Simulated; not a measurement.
Kinetic energies: the exact non-interacting value of the Kohn-Sham orbitals and orbital-free approximations, as 100 (|E| - |E exact|)/|E exact|, negative where the magnitude is too small. Species: P3+ [Ne] 3s2; Sc20+ 1s1; Cn [Rn] 5f14 6d10 7s2; Sn3+ [Kr] 4d10 5s1; Rg [Rn] 5f14 6d10 7s1. Method: non-relativistic Kohn-Sham, r2SCAN, spin-polarised, spherical densities, point nucleus; meta-GGA in the generalised Kohn-Sham scheme; computed with a radial shooting solver on a logarithmic mesh with Libxc functionals. Every spin shell is full or empty, so the densities are truly spherical. Functionals are evaluated on that one density, not self-consistently.

| functional | P3+ | Sc20+ | Cn | Sn3+ | Rg |
|---|---|---|---|---|---|
| exact (hartree) | 338.612 | 220.500 | 40936.9 | 6021.27 | 40075.5 |
| Thomas-Fermi | -7.40 | -8.23 | -4.13 | -5.28 | -4.14 |
| TF + vW/9 | -0.45 | +2.89 | -0.62 | -0.66 | -0.62 |
| APBEK | +0.35 | +2.21 | +0.06 | +0.14 | +0.06 |
| revAPBEK | +0.73 | +3.10 | +0.17 | +0.32 | +0.17 |
| Perdew 92 | -0.43 | +2.91 | -0.61 | -0.65 | -0.61 |
| Pearson | -1.61 | -2.21 | -0.73 | -0.90 | -0.74 |
| LKT | +31.88 | +62.79 | +14.04 | +19.23 | +14.09 |
| PG1 | +25.92 | +55.49 | +10.91 | +15.12 | +10.95 |
| DePristo-Kress | +0.10 | +3.09 | -0.19 | -0.07 | -0.19 |
| Ernzerhof | +0.23 | +6.86 | -0.44 | -0.38 | -0.44 |

Time and hardware: 5 timed runs behind this needed 0.08 to 0.59 s of wall time each (median 0.31 s), on one thread (processor not recorded).
